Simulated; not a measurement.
Reactions of H6O2Si2, SMILES `O[SiH2][SiH2]O`.

Isolated molecules relaxed with PBE0-D4/def2-TZVP; ΔE leaves out vibrations. CBS: MP2 limit from def2 TZ/QZ plus the TZ coupled-cluster correction, frozen cores. This one scheme is used for every species. DFT in def2-TZVPP. For Ge, Se outer-core shells are correlated without core-valence functions, which leaves a few kJ/mol of doubt a bond. Scalar relativity is left out up to krypton. One conformer a species, not always the lowest.

```json
{"reaction": "`O[SiH2][SiH2]O` + `CBS[SiH2]C` → `C[SiH](O)[SiH2]O` + `CBS[SiH3]`", "CCSD(T)/CBS(def2) (kJ/mol)": "?"}
{"reaction": "`O[SiH2][SiH2]O` + `C=CCC(F)Cl` → `C=C[SiH](O)[SiH2]O` + `CC(F)Cl`", "CCSD(T)/CBS(def2) (kJ/mol)": "-38"}
{"reaction": "`O[SiH2][SiH2]O` + `C=C[Se]C=N` → `C=C[Se][SiH2]O` + `N=C[SiH2]O`", "CCSD(T)/CBS(def2) (kJ/mol)": "-109"}
{"reaction": "`O[SiH2][SiH2]O` + `O[SiH2][SiH2]F` → `O[SiH2][SiH](O)F` + `O[SiH2][SiH3]`", "CCSD(T)/CBS(def2) (kJ/mol)": "-34"}
{"reaction": "`O[SiH2][SiH2]O` + CH₃NH₂ → `NC[SiH2]O` + `O[SiH3]`", "CCSD(T)/CBS(def2) (kJ/mol)": "-10"}
{"reaction": "`O[SiH2][SiH2]O` + `O[SiH](Cl)Cl` → `O[SiH2]O[SiH](Cl)Cl` + `O[SiH3]`", "CCSD(T)/CBS(def2) (kJ/mol)": "-145"}
{"reaction": "`O[SiH2][SiH2]O` + `O[SiH3]` → `O[SiH2][SiH2]O[SiH3]` + H₂O", "CCSD(T)/CBS(def2) (kJ/mol)": "-21"}
{"reaction": "`O[SiH2][SiH2]O` + `CC(O)[SiH3]` → `O[SiH2]C(O)[SiH3]` + `C[SiH2]O`", "CCSD(T)/CBS(def2) (kJ/mol)": "-52"}
{"reaction": "`O[SiH2][SiH2]O` + `[SiH3]S` → `O[SiH2]S[SiH3]` + `O[SiH3]`", "CCSD(T)/CBS(def2) (kJ/mol)": "?"}
{"reaction": "`O[SiH2][SiH2]O` + `[F][GeH2][AlH2]` → `O[SiH2][GeH2][F]` + `O[SiH2][AlH2]`", "CCSD(T)/CBS(def2) (kJ/mol)": "?"}
```

Fill in the missing values. (Best estimate.)

Computed: `O[SiH2][SiH2]O` + `CBS[SiH2]C` → `C[SiH](O)[SiH2]O` + `CBS[SiH3]`: -0.4 kJ/mol; `O[SiH2][SiH2]O` + `[SiH3]S` → `O[SiH2]S[SiH3]` + `O[SiH3]`: -91.0 kJ/mol; `O[SiH2][SiH2]O` + `[F][GeH2][AlH2]` → `O[SiH2][GeH2][F]` + `O[SiH2][AlH2]`: +9.2 kJ/mol.

Largest T1 diagnostic: 0.013, for `CBS[SiH3]`.

Wall-clock times of runs on species here (3 to 14 atoms): PBE0-D4/def2-TZVPP single point (28 runs), 0.2 to 8.5 s each on 2 to 4 threads, plus one NVIDIA H100 GPU for 2 of the runs; PBE0-D4/def2-TZVP vibrational analysis (18 runs), 0.8 s to 4.5 min each on 2 to 4 threads. They ran on various AMD EPYC, Arm Neoverse and Intel Xeon processors (where recorded). Some hosts and some GPUs were shared with other jobs. The program was a development build.
